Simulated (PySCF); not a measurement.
PySCF job for Be(OMe)(SH) (CH4BeOS), SMILES C[O][Be][SH], ωB97X/def2-TZVPD. The structure is a stationary point at B3LYP-D3(BJ)/def2-SVP. Other conformers were not sampled.

```python
import numpy as np
from pyscf import gto, scf, dft, lo
from pyscf.data import radii
from pyscf.prop.polarizability import rks as pol

mol = gto.M(
    atom='''
    Be    0.10419830    0.03469591    0.06155181
    O    -0.82552931   -0.45134154   -0.84985460
    C    -1.79720571   -0.87226233   -1.73771777
    H    -2.55259077   -0.08343613   -1.90733623
    H    -1.35300271   -1.13245215   -2.71531354
    H    -2.32073287   -1.76742601   -1.35613160
    S     1.40432452    0.71441559    1.28678866
    H     0.72780956    0.25818740    2.36909900
    ''',
    basis='def2-TZVPD',
    charge=0,
    spin=0,
    max_memory=1600,
    verbose=4,
)
mf = dft.RKS(mol, xc='wb97x').density_fit(auxbasis='def2-universal-jkfit')
mf.grids.level = 3
mf.conv_tol = 1e-10
mf.max_cycle = 100
mf.kernel()
mf.analyze()

# [left out here: the lines that compute and print the populations, bond orders and multipoles]
```

Program output:

```
PySCF version 2.14.0

[INPUT] verbose = 4
[INPUT] num. atoms = 8
[INPUT] num. electrons = 38
[INPUT] charge = 0
[INPUT] spin (= nelec alpha-beta = 2S) = 0
[INPUT] symmetry False subgroup None
[INPUT] Mole.unit = angstrom
[INPUT] Symbol           X                Y                Z      unit          X                Y                Z       unit  Magmom
[INPUT]  1 Be     0.104198300000   0.034695910000   0.061551810000 AA    0.196906249645   0.065565767543   0.116316063371 Bohr   0.0
[INPUT]  2 O     -0.825529310000  -0.451341540000  -0.849854600000 AA   -1.560024303701  -0.852911899239  -1.605992439702 Bohr   0.0
[INPUT]  3 C     -1.797205710000  -0.872262330000  -1.737717770000 AA   -3.396226581405  -1.648336912475  -3.283810667090 Bohr   0.0
[INPUT]  4 H     -2.552590770000  -0.083436130000  -1.907336230000 AA   -4.823697463393  -0.157671434594  -3.604343102160 Bohr   0.0
[INPUT]  5 H     -1.353002710000  -1.132452150000  -2.715313540000 AA   -2.556804567694  -2.140024412675  -5.131198932923 Bohr   0.0
[INPUT]  6 H     -2.320732870000  -1.767426010000  -1.356131600000 AA   -4.385549532576  -3.339951104333  -2.562717312868 Bohr   0.0
[INPUT]  7 S      1.404324520000   0.714415590000   1.286788660000 AA    2.653788732811   1.350049804220   2.431678147596 Bohr   0.0
[INPUT]  8 H      0.727809560000   0.258187400000   2.369099000000 AA    1.375360739240   0.487903474814   4.476948271981 Bohr   0.0

nuclear repulsion = 115.958001731966
number of shells = 73
number of NR pGTOs = 254
number of NR cGTOs = 181
basis = def2-TZVPD
ecp = {}


[settings echo left out]
init E= -529.044630114615
  HOMO = -0.346781322539159  LUMO = -0.0420889236374009  gap/eV = 8.29110
cycle= 1 E= -528.675531337011  delta_E= 0.369  |g|= 0.752  |ddm|= 2.64
  HOMO = -0.256271540239995  LUMO = 0.0410622141933998  gap/eV = 8.09086
cycle= 2 E= -528.655941115778  delta_E= 0.0196  |g|= 0.904  |ddm|= 1.05
  HOMO = -0.353734251883431  LUMO = 0.0392208838031579  gap/eV = 10.69285
[...]
MO #117 energy= 1.88932648822764   occ= 0
MO #118 energy= 1.93344367076358   occ= 0
MO #119 energy= 1.94554105623613   occ= 0
MO #120 energy= 1.94896619121632   occ= 0
MO #121 energy= 2.04883418257989   occ= 0
MO #122 energy= 2.05680466385956   occ= 0
MO #123 energy= 2.10280295771706   occ= 0
MO #124 energy= 2.13010252119029   occ= 0
MO #125 energy= 2.20602465822621   occ= 0
MO #126 energy= 2.23939343534364   occ= 0
MO #127 energy= 2.24477606684691   occ= 0
MO #128 energy= 2.25433887100181   occ= 0
MO #129 energy= 2.31049281027182   occ= 0
MO #130 energy= 2.33448340151968   occ= 0
MO #131 energy= 2.34626885426358   occ= 0
MO #132 energy= 2.50298734299108   occ= 0
MO #133 energy= 2.57608381257703   occ= 0
MO #134 energy= 2.57717181735292   occ= 0
MO #135 energy= 2.59604405111467   occ= 0
MO #136 energy= 2.60035578029947   occ= 0
MO #137 energy= 2.68085284641039   occ= 0
MO #138 energy= 2.75564048150235   occ= 0
MO #139 energy= 2.75848658335017   occ= 0
MO #140 energy= 2.77769571190301   occ= 0
MO #141 energy= 2.87477268020017   occ= 0
MO #142 energy= 3.06922228685792   occ= 0
MO #143 energy= 3.0839668221054    occ= 0
MO #144 energy= 3.08940058111377   occ= 0
MO #145 energy= 3.12218161049241   occ= 0
MO #146 energy= 3.34187708764353   occ= 0
MO #147 energy= 3.34275430812164   occ= 0
MO #148 energy= 3.39960447475778   occ= 0
MO #149 energy= 3.45713732952724   occ= 0
MO #150 energy= 3.56544803693809   occ= 0
MO #151 energy= 3.57149739286286   occ= 0
MO #152 energy= 3.66127054551592   occ= 0
MO #153 energy= 3.74165310276296   occ= 0
MO #154 energy= 3.77077748274871   occ= 0
MO #155 energy= 3.77279209011552   occ= 0
MO #156 energy= 4.37391771269803   occ= 0
MO #157 energy= 4.37586796930495   occ= 0
MO #158 energy= 4.54856217759713   occ= 0
MO #159 energy= 4.77387115560717   occ= 0
MO #160 energy= 5.24407893928285   occ= 0
MO #161 energy= 5.26996846730925   occ= 0
MO #162 energy= 5.43019252025368   occ= 0
MO #163 energy= 5.43097037773146   occ= 0
MO #164 energy= 5.88358970321144   occ= 0
MO #165 energy= 5.88735332058182   occ= 0
MO #166 energy= 6.09381599132228   occ= 0
MO #167 energy= 6.10489875730428   occ= 0
MO #168 energy= 6.30135500350543   occ= 0
MO #169 energy= 6.57643759554637   occ= 0
MO #170 energy= 6.5768591963709    occ= 0
MO #171 energy= 6.92117234139362   occ= 0
MO #172 energy= 6.92642781568114   occ= 0
MO #173 energy= 7.26024564932925   occ= 0
MO #174 energy= 7.44228897675804   occ= 0
MO #175 energy= 8.4376567174348    occ= 0
MO #176 energy= 9.08234568292466   occ= 0
MO #177 energy= 9.16988374207684   occ= 0
MO #178 energy= 9.53915084325806   occ= 0
MO #179 energy= 19.2776979271466   occ= 0
MO #180 energy= 22.5891466333684   occ= 0
MO #181 energy= 44.0915212542903   occ= 0
 ** Mulliken pop on meta-lowdin orthogonal AOs  **
 ** Mulliken pop  **
pop of  0 Be 1s           1.99983
pop of  0 Be 2s           0.47341
pop of  0 Be 3s           0.00374
pop of  0 Be 4s           0.00016
pop of  0 Be 5s           0.00058
pop of  0 Be 2px          0.02956
pop of  0 Be 2py          0.03716
pop of  0 Be 2pz          0.02781
pop of  0 Be 3px          0.01178
pop of  0 Be 3py          0.00901
pop of  0 Be 3pz          0.01157
pop of  0 Be 4px          0.00119
pop of  0 Be 4py          0.00035
pop of  0 Be 4pz          0.00116
pop of  0 Be 5px          0.00445
pop of  0 Be 5py          0.00196
pop of  0 Be 5pz          0.00350
pop of  0 Be 3dxy         0.00148
pop of  0 Be 3dyz         0.00242
pop of  0 Be 3dz^2        0.00245
pop of  0 Be 3dxz         0.00134
pop of  0 Be 3dx2-y2      0.00239
pop of  1 O 1s            1.99996
pop of  1 O 2s            1.64015
pop of  1 O 3s            0.00532
pop of  1 O 4s            0.00050
pop of  1 O 5s            0.00069
pop of  1 O 6s            0.00032
pop of  1 O 2px           1.68706
pop of  1 O 2py           1.86569
pop of  1 O 2pz           1.71735
pop of  1 O 3px           0.00819
pop of  1 O 3py           0.01246
pop of  1 O 3pz           0.00840
pop of  1 O 4px           0.00146
pop of  1 O 4py           0.00081
pop of  1 O 4pz           0.00150
pop of  1 O 5px           0.00096
pop of  1 O 5py           0.00081
pop of  1 O 5pz           0.00096
pop of  1 O 3dxy          0.00130
pop of  1 O 3dyz          0.00120
pop of  1 O 3dz^2         0.00145
pop of  1 O 3dxz          0.00216
pop of  1 O 3dx2-y2       0.00117
pop of  1 O 4dxy          0.00130
pop of  1 O 4dyz          0.00137
pop of  1 O 4dz^2         0.00222
pop of  1 O 4dxz          0.00074
pop of  1 O 4dx2-y2       0.00166
pop of  1 O 5dxy          0.00179
pop of  1 O 5dyz          0.00194
pop of  1 O 5dz^2         0.00192
pop of  1 O 5dxz          0.00319
pop of  1 O 5dx2-y2       0.00190
pop of  1 O 4f-3          0.00026
pop of  1 O 4f-2          0.00063
pop of  1 O 4f-1          0.00018
pop of  1 O 4f+0          0.00029
pop of  1 O 4f+1          0.00062
pop of  1 O 4f+2          0.00054
pop of  1 O 4f+3          0.00020
pop of  2 C 1s            1.99991
pop of  2 C 2s            1.00030
pop of  2 C 3s            0.00335
pop of  2 C 4s            0.00070
pop of  2 C 5s            0.00010
pop of  2 C 6s            0.00011
pop of  2 C 2px           0.95781
pop of  2 C 2py           1.10420
pop of  2 C 2pz           0.98818
pop of  2 C 3px           0.00389
pop of  2 C 3py           0.00287
pop of  2 C 3pz           0.00362
pop of  2 C 4px           0.00046
pop of  2 C 4py           0.00015
pop of  2 C 4pz           0.00041
pop of  2 C 3dxy          0.00282
pop of  2 C 3dyz          0.00191
pop of  2 C 3dz^2         0.00327
pop of  2 C 3dxz          0.00206
pop of  2 C 3dx2-y2       0.00193
pop of  2 C 4dxy          0.00011
pop of  2 C 4dyz          0.00037
pop of  2 C 4dz^2         0.00028
pop of  2 C 4dxz          0.00019
pop of  2 C 4dx2-y2       0.00044
pop of  2 C 5dxy          0.00099
pop of  2 C 5dyz          0.00078
pop of  2 C 5dz^2         0.00157
pop of  2 C 5dxz          0.00036
pop of  2 C 5dx2-y2       0.00086
pop of  2 C 4f-3          0.00015
pop of  2 C 4f-2          0.00063
pop of  2 C 4f-1          0.00009
pop of  2 C 4f+0          0.00022
pop of  2 C 4f+1          0.00064
pop of  2 C 4f+2          0.00003
pop of  2 C 4f+3          0.00046
pop of  3 H 1s            0.88604
pop of  3 H 2s            0.00396
pop of  3 H 3s            0.00220
pop of  3 H 2px           0.00081
pop of  3 H 2py           0.00088
pop of  3 H 2pz           0.00046
pop of  3 H 3px           0.00084
pop of  3 H 3py           0.00041
pop of  3 H 3pz           0.00089
pop of  4 H 1s            0.88468
pop of  4 H 2s            0.00401
pop of  4 H 3s            0.00221
pop of  4 H 2px           0.00081
pop of  4 H 2py           0.00028
pop of  4 H 2pz           0.00104
pop of  4 H 3px           0.00073
pop of  4 H 3py           0.00073
pop of  4 H 3pz           0.00068
pop of  5 H 1s            0.88544
pop of  5 H 2s            0.00399
pop of  5 H 3s            0.00220
pop of  5 H 2px           0.00061
pop of  5 H 2py           0.00083
pop of  5 H 2pz           0.00068
pop of  5 H 3px           0.00090
pop of  5 H 3py           0.00050
pop of  5 H 3pz           0.00073
pop of  6 S 1s            1.99999
pop of  6 S 2s            1.99971
pop of  6 S 3s            1.76116
pop of  6 S 4s            0.00323
pop of  6 S 5s            0.00123
pop of  6 S 6s            0.00084
pop of  6 S 2px           1.99990
pop of  6 S 2py           1.99991
pop of  6 S 2pz           1.99987
pop of  6 S 3px           1.71695
pop of  6 S 3py           1.86133
pop of  6 S 3pz           1.29964
pop of  6 S 4px           0.00182
pop of  6 S 4py           0.00362
pop of  6 S 4pz           0.00694
pop of  6 S 5px           0.00136
pop of  6 S 5py           0.00045
pop of  6 S 5pz           0.00095
pop of  6 S 6px           0.00025
pop of  6 S 6py           0.00039
pop of  6 S 6pz           0.00007
pop of  6 S 7px           0.00012
pop of  6 S 7py           0.00007
pop of  6 S 7pz           0.00009
pop of  6 S 3dxy          0.01049
pop of  6 S 3dyz          0.00633
pop of  6 S 3dz^2         0.00198
pop of  6 S 3dxz          0.01615
pop of  6 S 3dx2-y2       0.00876
pop of  6 S 4dxy          0.00149
pop of  6 S 4dyz          0.00109
pop of  6 S 4dz^2         0.00174
pop of  6 S 4dxz          0.00063
pop of  6 S 4dx2-y2       0.00207
pop of  6 S 5dxy          0.00086
pop of  6 S 5dyz          0.00073
pop of  6 S 5dz^2         0.00084
pop of  6 S 5dxz          0.00139
pop of  6 S 5dx2-y2       0.00078
pop of  6 S 4f-3          0.00069
pop of  6 S 4f-2          0.00068
pop of  6 S 4f-1          0.00043
pop of  6 S 4f+0          0.00015
pop of  6 S 4f+1          0.00072
pop of  6 S 4f+2          0.00038
pop of  6 S 4f+3          0.00050
pop of  7 H 1s            0.88173
pop of  7 H 2s            0.00653
pop of  7 H 3s            0.00100
pop of  7 H 2px           0.00179
pop of  7 H 2py           0.00233
pop of  7 H 2pz           0.00328
pop of  7 H 3px           0.00137
pop of  7 H 3py           0.00091
pop of  7 H 3pz           0.00071
 [note: PySCF takes these on meta-Lowdin orbitals]
 ** Mulliken atomic charges  **
charge of    0Be =      1.37272
charge of    1O =     -0.98060
charge of    2C =     -0.08617
charge of    3H =      0.10351
charge of    4H =      0.10484
charge of    5H =      0.10412
charge of    6S =     -0.71877
charge of    7H =      0.10035
Dipole moment(X, Y, Z, Debye): -1.82737, -0.91818, -0.80865
Mulliken charges [-0.0024 -0.0182 -0.3524  0.1996  0.2044  0.2031 -0.3738  0.1397] spin [0. 0. 0. 0. 0. 0. 0. 0.]
lowdin charges [ 0.0892 -0.2906 -0.1763  0.0852  0.0852  0.085   0.3625 -0.2401] spin [0. 0. 0. 0. 0. 0. 0. 0.]
meta_lowdin charges [ 1.3727 -0.9806 -0.0862  0.1035  0.1048  0.1041 -0.7188  0.1004] spin [0. 0. 0. 0. 0. 0. 0. 0.]
IAO charges [ 1.5251 -1.0734 -0.1655  0.1311  0.1322  0.1314 -0.7769  0.096 ] spin [0. 0. 0. 0. 0. 0. 0. 0.]
bond order Be1-O2: Mayer 1.941, Wiberg (Lowdin) 1.404
bond order Be1-C3: Mayer 0.033, Wiberg (Lowdin) 0.194
bond order O2-C3: Mayer 0.413, Wiberg (Lowdin) 2.031
bond order O2-H4: Mayer 0.006, Wiberg (Lowdin) 0.191
bond order C3-H4: Mayer 0.973, Wiberg (Lowdin) 0.864
bond order O2-H5: Mayer 0.005, Wiberg (Lowdin) 0.191
bond order C3-H5: Mayer 0.967, Wiberg (Lowdin) 0.864
bond order H4-H5: Mayer 0.001, Wiberg (Lowdin) 0.110
bond order O2-H6: Mayer 0.004, Wiberg (Lowdin) 0.191
bond order C3-H6: Mayer 0.972, Wiberg (Lowdin) 0.864
bond order H4-H6: Mayer -0.000, Wiberg (Lowdin) 0.110
bond order H5-H6: Mayer 0.000, Wiberg (Lowdin) 0.110
bond order Be1-S7: Mayer 0.936, Wiberg (Lowdin) 1.454
bond order O2-S7: Mayer 0.282, Wiberg (Lowdin) 0.225
bond order Be1-H8: Mayer 0.031, Wiberg (Lowdin) 0.229
bond order S7-H8: Mayer 0.973, Wiberg (Lowdin) 1.489
dipole / D [-1.8274 -0.9182 -0.8087] traceless quadrupole (Buckingham) / D A [[-2.2547 -0.209  -1.6919]
 [-0.209  -2.079  -1.5338]
 [-1.6919 -1.5338  4.3337]]
ESP charges [ 0.4207 -0.1765 -0.4762  0.1621  0.172   0.1501 -0.3993  0.1469]
Isotropic polarizability 54.318445267
[anisotropy line left out: PySCF forms it from the diagonal elements alone, and in this frame the off-diagonal ones are large (xy 4.86, xz 10.18, yz 5.06 bohr^3)]
```

Self-consistency was reached. Mulliken and Löwdin charges, and the bond orders built on them, are distorted by the diffuse functions of this basis: the O–C single bond comes out at 0.413 (Mayer) and 2.031 (Wiberg, Löwdin).

Cost: very roughly 50 core-seconds.
